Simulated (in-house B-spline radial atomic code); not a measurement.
Inner levels of neptunium as electrons are removed. A shift is the extra binding of the orbital against the neutral atom ([Rn] 5f5/2(4) 6d3/2(1) 7s2). The density at the nucleus is averaged over the nuclear charge. Computed with a B-spline radial code for spherical atoms: Dirac-Hartree-Fock, jj configuration that fills j = l - 1/2 first, finite nuclei.

A number in brackets counts the electrons of a j subshell.

```
  ion                configuration  shift of 5p1/2 (eV)  shift of 2s1/2 (eV)  shift of 3d3/2 (eV)  radius of 5p1/2 (bohr)  radius of 2s1/2 (bohr)  radius of 3d3/2 (bohr)  Σ<r²> (bohr²)
Np15+               [Xe] 4f14 5d10               247.49               260.68               259.86                 0.67426                0.055592                 0.13329         16.764
Np16+  [Xe] 4f14 5d3/2(4) 5d5/2(5)                    ?                    ?                    ?                       ?                       ?                       ?              ?
Np17+  [Xe] 4f14 5d3/2(4) 5d5/2(4)                    ?                    ?                    ?                       ?                       ?                       ?              ?
Np18+  [Xe] 4f14 5d3/2(4) 5d5/2(3)               335.08               363.29               360.63                 0.66406                0.055591                 0.13325         13.945
Np19+  [Xe] 4f14 5d3/2(4) 5d5/2(2)                365.2                399.1               395.72                 0.66062                 0.05559                 0.13323          13.08
Np20+  [Xe] 4f14 5d3/2(4) 5d5/2(1)               395.75                435.7               431.54                 0.65719                0.055589                 0.13321         12.247
```

(1) Fill in the row of Np16+.

(2) Fill in the row of Np17+.

Results:

(1) shift of 5p1/2 (eV): 276.22; shift of 2s1/2 (eV): 294.07; shift of 3d3/2 (eV): 292.69; radius of 5p1/2 (bohr): 0.67088; radius of 2s1/2 (bohr): 0.055592; radius of 3d3/2 (bohr): 0.13328; Σ<r²> (bohr²): 15.784.

(2) shift of 5p1/2 (eV): 305.42; shift of 2s1/2 (eV): 328.27; shift of 3d3/2 (eV): 326.28; radius of 5p1/2 (bohr): 0.66748; radius of 2s1/2 (bohr): 0.055591; radius of 3d3/2 (bohr): 0.13326; Σ<r²> (bohr²): 14.846.

Time and hardware: 7 timed runs behind this took 0.76 to 1.8 s of wall time each (median 1 s), on one thread (processor not recorded).
